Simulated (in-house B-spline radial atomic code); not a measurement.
Ionisation energies with and without relativity, with size and susceptibility from the Dirac run. Dirac energy differences include first-order Breit, QED and recoil terms. NIST's values go from ground level to ground level; the uncertainty of those that are theory runs from under 0.1 % in few-electron ions to several per cent in heavy many-electron ones. Computed with a radial B-spline atomic code at the basis-set limit: non-relativistic Hartree-Fock and Dirac-Hartree-Fock, averages of the configuration (point nuclei without relativity, finite nuclei with it).

```csv
ion,configuration,configuration after,ionisation non-relativistic (eV),ionisation Dirac Breit and QED (eV),tabulated value (eV),tabulated kind,radius at density 0.001 (bohr),diamagnetic susceptibility (10⁻⁶ cm³/mol)
Ta+,[Xe] 4f14 5d3 6s1,[Xe] 4f14 5d3,12.154,13.487,16.2,semi-empirical,4.414,-43.076
W+,[Xe] 4f14 5d4 6s1,[Xe] 4f14 5d4,?,?,?,semi-empirical,?,?
Re+,[Xe] 4f14 5d5 6s1,[Xe] 4f14 5d5,?,?,?,semi-empirical,?,?
Os+,[Xe] 4f14 5d6 6s1,[Xe] 4f14 5d6,13.285,15.163,17,semi-empirical,4.186,-42.023
Ir+,[Xe] 4f14 5d7 6s1,[Xe] 4f14 5d7,13.605,15.668,17,semi-empirical,4.112,-41.507
Pt+,[Xe] 4f14 5d9,[Xe] 4f14 5d8,18.831,17.939,18.56,measured,3.791,-38.107
Au+,[Xe] 4f14 5d10,[Xe] 4f14 5d9,20.108,19.158,20.203,measured,3.718,-37.609
Hg+,[Xe] 4f14 5d10 6s1,[Xe] 4f14 5d10,14.446,17.093,18.75688,measured,3.91,-39.802
Tl+,[Xe] 4f14 5d10 6s2,[Xe] 4f14 5d10 6s1,15.709,18.372,20.4283,measured,4.011,-41.523
Pb+,[Xe] 4f14 5d10 6s2 6p1,[Xe] 4f14 5d10 6s2,13.036,13.217,15.0325,measured,4.278,-45.686
Bi+,[Xe] 4f14 5d10 6s2 6p2,[Xe] 4f14 5d10 6s2 6p1,?,?,?,measured,?,?
Po+,[Xe] 4f14 5d10 6s2 6p3,[Xe] 4f14 5d10 6s2 6p2,16.173,16.448,19.3,semi-empirical,4.381,-49.927
At+,[Xe] 4f14 5d10 6s2 6p4,[Xe] 4f14 5d10 6s2 6p3,17.765,18.099,17.88,semi-empirical,4.343,-50.983
```

Problem. Fill in the row of W+.

Solution. ionisation non-relativistic (eV): 12.567; ionisation Dirac Breit and QED (eV): 14.080; tabulated value (eV): 16.37; radius at density 0.001 (bohr): 4.339; diamagnetic susceptibility (10⁻⁶ cm³/mol): -42.854.

Problem. Fill in the row of Re+.

Solution. ionisation non-relativistic (eV): 12.941; ionisation Dirac Breit and QED (eV): 14.636; tabulated value (eV): 16.6; radius at density 0.001 (bohr): 4.262; diamagnetic susceptibility (10⁻⁶ cm³/mol): -42.484.

Problem. Fill in the row of Bi+.

Solution. ionisation non-relativistic (eV): 14.600; ionisation Dirac Breit and QED (eV): 14.824; tabulated value (eV): 16.703; radius at density 0.001 (bohr): 4.376; diamagnetic susceptibility (10⁻⁶ cm³/mol): -48.272.

Timing: 52 timed runs behind this needed 0.09 to 3 s of wall time each (median 0.68 s), on one thread (processor not recorded).
